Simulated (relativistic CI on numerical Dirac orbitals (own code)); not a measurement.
## Level scheme of Am34+

These numbers are calculated, not measured: Dirac-Coulomb-Breit CI, KLI orbitals optimised for each configuration, model QED (radiative potential, 1s self-energy scaled to tabulated hydrogen-like ionisation energies), unscaled Slater integrals (own radial code, finite nucleus).

Configurations in the expansion (outside the closed core [Kr]): 4d¹⁰4f¹⁴5s, 4d¹⁰4f¹⁴5p, 4d¹⁰4f¹⁴5d, 4d¹⁰4f¹³5s², 4d¹⁰4f¹⁴5f, 4d¹⁰4f¹²5s5p², 4d¹⁰4f¹³5s5p, 4d¹⁰4f¹³5p², 4d¹⁰4f¹⁴5g, 4d¹⁰4f¹²5s²5p, 4d¹⁰4f¹²5s5d², 4d¹⁰4f¹³5p5d, 4d¹⁰4f¹³5s5d, 4d¹⁰4f¹²5s²5d, 4d¹⁰4f¹⁴6s, 4d⁹4f¹⁴5s². Levels of other configurations are missing.

The lowest level is 4d¹⁰4f¹⁴5s ²S1/2, with 100 % of that term; Hund's rules for 4d¹⁰4f¹⁴5s give ²S with J = 1/2, in agreement.

| No. | Configuration | Term | J | E (eV) | % | Landé g | jj configuration (%) |
| --- | --- | --- | --- | --- | --- | --- | --- |
| 1 | 4d¹⁰4f¹⁴5s | ²S | 1/2 | 0.000 | 100 | 1.998 | 5s (100) |
| 2 | 4d¹⁰4f¹⁴5p | ²P° | 1/2 | 74.938 | 100 | 0.661 | 5p1/2 (100) |
| 3 | 4d¹⁰4f¹⁴5p | ²P° | 3/2 | 166.129 | 100 | 1.331 | 5p3/2 (100) |
| 4 | 4d¹⁰4f¹³5s² | ²F° | 7/2 | 188.000 | 99 | 1.137 | 4f7/2^7 (99) |
| 5 | 4d¹⁰4f¹³5s² | ²F° | 5/2 | 201.930 | 99 | 0.851 | 4f5/2^5 4f7/2^8 (99) |
| 6 | 4d¹⁰4f¹³5s5p | ⁴D | 7/2 | 253.945 | 33 | 1.189 | 4f7/2^7 5s 5p1/2 (100) |
| 7 | 4d¹⁰4f¹³5s5p | ²G | 7/2 | 259.272 | 34 | 1.109 | 4f7/2^7 5s 5p1/2 (99) |
| 8 | 4d¹⁰4f¹³5s5p | ²G | 9/2 | 259.469 | 39 | 1.185 | 4f7/2^7 5s 5p1/2 (99) |
| 9 | 4d¹⁰4f¹³5s5p | ²D | 5/2 | 259.838 | 35 | 1.086 | 4f7/2^7 5s 5p1/2 (99) |
| 10 | 4d¹⁰4f¹³5s5p | ⁴G | 5/2 | 268.116 | 57 | 0.763 | 4f5/2^5 4f7/2^8 5s 5p1/2 (99) |
| 11 | 4d¹⁰4f¹³5s5p | ²G | 7/2 | 273.644 | 41 | 0.989 | 4f5/2^5 4f7/2^8 5s 5p1/2 (99) |
| 12 | 4d¹⁰4f¹³5s5p | ²D | 5/2 | 273.727 | 31 | 0.997 | 4f5/2^5 4f7/2^8 5s 5p1/2 (99) |
| 13 | 4d¹⁰4f¹³5s5p | ⁴F | 3/2 | 274.166 | 46 | 0.661 | 4f5/2^5 4f7/2^8 5s 5p1/2 (97) |
| 14 | 4d¹⁰4f¹⁴5d | ²D | 3/2 | 282.301 | 98 | 0.794 | 5d3/2 (98) |
| 15 | 4d¹⁰4f¹⁴5d | ²D | 5/2 | 299.061 | 100 | 1.198 | 5d5/2 (100) |
| 16 | 4f¹³5p²(1S) | ²F° | 7/2 | 339.226 | 36 | 1.139 | 4f7/2^7 5p1/2^2 (99) |
| 17 | 4d¹⁰4f¹³5s5p | ⁴G | 11/2 | 345.482 | 100 | 1.268 | 4f7/2^7 5s 5p3/2 (100) |
| 18 | 4d¹⁰4f¹³5s5p | ²D | 3/2 | 347.011 | 71 | 0.892 | 4f7/2^7 5s 5p3/2 (99) |
| 19 | 4d¹⁰4f¹³5s5p | ⁴D | 5/2 | 347.584 | 40 | 1.150 | 4f7/2^7 5s 5p3/2 (99) |
| 20 | 4d¹⁰4f¹³5s5p | ²F | 7/2 | 348.475 | 34 | 1.222 | 4f7/2^7 5s 5p3/2 (100) |
| 21 | 4d¹⁰4f¹³5s5p | ⁴F | 9/2 | 348.604 | 57 | 1.243 | 4f7/2^7 5s 5p3/2 (100) |
| 22 | 4f¹³5p²(1S) | ²F° | 5/2 | 353.703 | 40 | 0.850 | 4f5/2^5 4f7/2^8 5p1/2^2 (99) |
| 23 | 4d¹⁰4f¹³5s5p | ²D | 5/2 | 357.709 | 69 | 1.121 | 4f7/2^7 5s 5p3/2 (97) |
| 24 | 4d¹⁰4f¹³5s5p | ⁴D | 1/2 | 358.051 | 100 | -0.011 | 4f5/2^5 4f7/2^8 5s 5p3/2 (100) |
| 25 | 4d¹⁰4f¹³5s5p | ²G | 9/2 | 358.184 | 68 | 1.141 | 4f7/2^7 5s 5p3/2 (93) |
| 26 | 4d¹⁰4f¹³5s5p | ⁴D | 3/2 | 360.001 | 58 | 0.919 | 4f5/2^5 4f7/2^8 5s 5p3/2 (99) |
| 27 | 4d¹⁰4f¹³5s5p | ²F | 7/2 | 360.492 | 70 | 1.122 | 4f7/2^7 5s 5p3/2 (98) |
| 28 | 4d¹⁰4f¹³5s5p | ²G | 9/2 | 361.067 | 67 | 1.138 | 4f5/2^5 4f7/2^8 5s 5p3/2 (94) |
| 29 | 4d¹⁰4f¹³5s5p | ⁴F | 5/2 | 362.205 | 51 | 1.053 | 4f5/2^5 4f7/2^8 5s 5p3/2 (97) |
| 30 | 4d¹⁰4f¹³5s5p | ⁴F | 7/2 | 362.595 | 30 | 1.096 | 4f5/2^5 4f7/2^8 5s 5p3/2 (99) |
| 31 | 4d¹⁰4f¹³5s5p | ²D | 3/2 | 371.238 | 74 | 0.703 | 4f5/2^5 4f7/2^8 5s 5p3/2 (99) |
| 32 | 4d¹⁰4f¹³5s5p | ²G | 7/2 | 372.541 | 71 | 0.949 | 4f5/2^5 4f7/2^8 5s 5p3/2 (99) |
| 33 | 4d¹⁰4f¹³5s5p | ²F | 5/2 | 374.341 | 73 | 0.874 | 4f5/2^5 4f7/2^8 5s 5p3/2 (98) |
| 34 | 4f¹³5p²(3P) | ⁴F° | 9/2 | 425.624 | 56 | 1.247 | 4f7/2^7 5p1/2 5p3/2 (100) |
| 35 | 4f¹³5p²(3P) | ²F° | 5/2 | 426.756 | 48 | 0.986 | 4f7/2^7 5p1/2 5p3/2 (99) |
| 36 | 4f¹³5p²(1D) | ²H° | 11/2 | 427.076 | 65 | 1.144 | 4f7/2^7 5p1/2 5p3/2 (96) |
| 37 | 4f¹³5p²(1D) | ²P° | 3/2 | 427.077 | 60 | 1.154 | 4f7/2^7 5p1/2 5p3/2 (95) |
| 38 | 4f¹³5p²(1D) | ²D° | 5/2 | 428.184 | 69 | 1.201 | 4f7/2^7 5p1/2 5p3/2 (97) |
| 39 | 4f¹³5p²(3P) | ²G° | 7/2 | 428.275 | 42 | 1.081 | 4f7/2^7 5p1/2 5p3/2 (99) |
| 40 | 4f¹³5p²(1D) | ²F° | 7/2 | 429.430 | 53 | 1.222 | 4f7/2^7 5p1/2 5p3/2 (97) |
| 41 | 4f¹³5p²(1D) | ²G° | 9/2 | 430.158 | 69 | 1.119 | 4f7/2^7 5p1/2 5p3/2 (97) |
| 42 | 4f¹³5p²(3P) | ⁴F° | 3/2 | 438.452 | 75 | 0.513 | 4f5/2^5 4f7/2^8 5p1/2 5p3/2 (99) |
| 43 | 4d¹⁰4f¹⁴5f | ²F° | 5/2 | 440.297 | 94 | 0.856 | 5f5/2 (94) |
| 44 | 4f¹³5p²(1D) | ²P° | 1/2 | 440.526 | 66 | 0.454 | 4f5/2^5 4f7/2^8 5p1/2 5p3/2 (96) |
| 45 | 4f¹³5p²(3P) | ⁴G° | 7/2 | 441.154 | 38 | 1.059 | 4f5/2^5 4f7/2^8 5p1/2 5p3/2 (95) |
| 46 | 4f¹³5p²(1D) | ²H° | 9/2 | 441.200 | 60 | 0.988 | 4f5/2^5 4f7/2^8 5p1/2 5p3/2 (96) |
| 47 | 4f¹³5p²(3P) | ⁴G° | 5/2 | 441.814 | 47 | 0.818 | 4f5/2^5 4f7/2^8 5p1/2 5p3/2 (95) |
| 48 | 4f¹³5p²(1D) | ²D° | 3/2 | 443.347 | 60 | 0.937 | 4f5/2^5 4f7/2^8 5p1/2 5p3/2 (96) |
| 49 | 4f¹³5p²(1D) | ²G° | 7/2 | 443.477 | 54 | 0.978 | 4f5/2^5 4f7/2^8 5p1/2 5p3/2 (85) |
| 50 | 4f¹³5p²(1D) | ²F° | 5/2 | 444.566 | 43 | 1.040 | 4f5/2^5 4f7/2^8 5p1/2 5p3/2 (95) |
| 51 | 4d¹⁰4f¹⁴5f | ²F° | 7/2 | 445.067 | 83 | 1.124 | 5f7/2 (83) |
| 52 | 4f¹²(3H)5p | ⁴G° | 11/2 | 452.298 | 58 | 1.194 | 4f7/2^6 5p1/2 (97) |
| 53 | 4f¹²(3H)5p | ²I° | 13/2 | 453.148 | 44 | 1.114 | 4f7/2^6 5p1/2 (97) |
| 54 | 4f¹²(1G)5p | ²F° | 7/2 | 454.235 | 32 | 1.190 | 4f7/2^6 5p1/2 (100) |
| 55 | 4f¹²(3F)5p | ²G° | 9/2 | 454.816 | 35 | 1.085 | 4f7/2^6 5p1/2 (100) |
| 56 | 4f¹²(1D)5p | ²D° | 3/2 | 460.342 | 39 | 1.089 | 4f7/2^6 5p1/2 (96) |
| 57 | 4f¹²(1D)5p | ²F° | 5/2 | 460.642 | 46 | 0.955 | 4f7/2^6 5p1/2 (96) |
| 58 | 4f¹²(3H)5p | ⁴I° | 11/2 | 466.056 | 52 | 0.993 | 4f5/2^5 4f7/2^7 5p1/2 (100) |
| 59 | 4d¹⁰4f¹³5s5d | ⁴P° | 5/2 | 466.058 | 64 | 1.486 | 4f7/2^7 5s 5d3/2 (97) |
| 60 | 4f¹²(3H)5p | ⁴G° | 9/2 | 466.276 | 33 | 1.048 | 4f5/2^5 4f7/2^7 5p1/2 (98) |
| 61 | 4f¹²(3F)5p | ⁴G° | 7/2 | 467.888 | 29 | 1.031 | 4f5/2^5 4f7/2^7 5p1/2 (99) |
| 62 | 4d¹⁰4f¹³5s5d | ²H° | 9/2 | 468.181 | 46 | 0.962 | 4f7/2^7 5s 5d3/2 (89) |
| 63 | 4f¹²(1G)5p | ²H° | 9/2 | 468.462 | 29 | 1.008 | 4f5/2^5 4f7/2^7 5p1/2 (86) |
| 64 | 4f¹²(3F)5p | ⁴F° | 5/2 | 468.712 | 39 | 1.121 | 4f5/2^5 4f7/2^7 5p1/2 (96) |
| 65 | 4d¹⁰4f¹³5s5d | ⁴F° | 7/2 | 469.172 | 19 | 1.153 | 4f5/2^5 4f7/2^7 5p1/2 (52) |
| 66 | 4d¹⁰4f¹³5s5d | ⁴F° | 7/2 | 469.665 | 19 | 1.097 | 4f7/2^7 5s 5d3/2 (58) |
| 67 | 4d¹⁰4f¹³5s5d | ²P° | 3/2 | 469.665 | 35 | 1.227 | 4f7/2^7 5s 5d3/2 (92) |
| 68 | 4d¹⁰4f¹³5s5d | ⁴H° | 11/2 | 469.924 | 47 | 1.128 | 4f7/2^7 5s 5d3/2 (92) |
| 69 | 4f¹²(1S)5p | ²P° | 1/2 | 470.188 | 48 | 0.666 | 4f7/2^6 5p1/2 (93) |
| 70 | 4d¹⁰4f¹³5s5d | ²F° | 5/2 | 471.763 | 29 | 1.035 | 4f7/2^7 5s 5d3/2 (87) |

Energies count from the lowest computed level; ° marks odd parity. Percentages are summed over parent terms; the parents shown are those of the largest component, closed shells are left out there. Filled j subshells are mostly left out of the jj labels.

The mean weight of the leading LS term, summed over parents, in these 70 levels is 56 %, and that of the leading jj configuration (from the same eigenvectors) 96 %, so the LS labels are nominal.

At this charge energies of transitions that change n are usually good to better than 1 %, and those within a shell (Δn = 0) to a few per cent.

LS names give the leading component of a level, which can be under half, so a name can repeat, a term be missing and a line seem to break the LS rules.

Timing: the calculation behind this took 4.2 s (wall time) on one thread (processor not recorded).
